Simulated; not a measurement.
The numbers below are computed, except where a source is named.
Q: Excited configurations of Fr II: one electron is placed in a higher orbital outside [Hg] 6p5. The ground configuration is [Rn]. Level of theory: scalar-relativistic Kohn-Sham, PBEsol, spin-polarised, spherical densities, finite nucleus; open shells are filled with parallel spins first (spin-orbit coupling, left out, can overturn this in heavy ions); Fermi nuclear charge, rms radius 5.6951 fm (a radial shooting solver on a logarithmic mesh with Libxc functionals). Excitation = E - E(ground); binding = E(ion) - E, where the ion is the core of charge +2; n* = 2/sqrt(2 binding) in atomic units, and the quantum defect is n - n*.

outer orbital  excitation (eV)  binding (eV)     n*  quantum defect  eigenvalue (eV)  <r> (bohr)
5f                      17.538         4.377  3.526           1.474           -2.464       5.607
6f                      18.682         3.233  4.103           1.897           -2.362       10.05
7s                      11.923         9.992  2.334           4.666           -7.823       4.361
7p                      14.896         7.020  2.784           4.216           -5.482       5.704
7d                      17.590         4.325  3.547           3.453           -3.328       8.565
7f                      19.713         2.203  4.971           2.029           -1.710       16.51

Estimate the row for 6d.

A: excitation (eV) 13.464; binding (eV) 8.452; n* 2.538; quantum defect 3.462; eigenvalue (eV) -5.687; <r> (bohr) 3.741. The Delta-SCF ionisation energy is 21.915 eV (NIST Atomic Spectra Database: 22 eV, semi-empirical). Self-interaction in the functional shifts the binding energies and quantum defects, so they are the method's values and not measured ones. Open shells are spherical and high-spin; term and fine-structure splittings are not resolved. Spin-orbit splitting is averaged out at the scalar-relativistic level.

Timing: 9 timed runs behind this took 0.28 to 0.42 s of wall time each (median 0.32 s), on one thread (processor not recorded).
